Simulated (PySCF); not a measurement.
# Extrapolating along a basis family

System: H$_{5}$BN (SMILES B[NH3+]), charge +1, singlet, at a GFN2-xTB geometry. Level: PySCF with DF-PBE/cc-pVDZ. Sums are taken with unrounded values, so a last digit can differ.

PySCF was given this input:
```python
from pyscf import gto, scf, dft

mol = gto.M(
    atom='''
B     0.882639    0.092840   -0.007377
N    -0.616010   -0.067843   -0.009475
H     1.537489   -0.852543    0.171414
H     1.320212    1.160973   -0.156671
H    -0.930545    0.076520    0.961326
H    -0.927964   -1.006052   -0.287862
H    -1.100315    0.631803   -0.584997
''',
    basis='cc-pvdz',
    charge=1,
    spin=0,
    verbose=5,
)

mf = dft.RKS(mol)
mf.xc = 'pbe'
mf = mf.density_fit(auxbasis='def2-universal-jkfit')
mf.kernel()
```

The same job in three bases:

```tsv
basis	X	SCF energy (Eh)
cc-pVDZ	2	-82.209655
cc-pVTZ	3	-82.241262
cc-pVQZ	4	-82.248005
```

Question: Estimate the basis-set limit.

Answer: For E(X) = E∞ + A exp(-bX) three points give E∞ = E3 - (E3 - E2)²/(E1 + E3 - 2 E2) = -82.248005 - (-0.006743)²/(0.024864) = -82.24983 Eh, so the largest basis still lies 1.8 mEh above this estimate. The second step gains 0.21 of the first. The exponential form is used since the steps shrink steadily here. These limits are estimates from the fitted forms, not computed values.
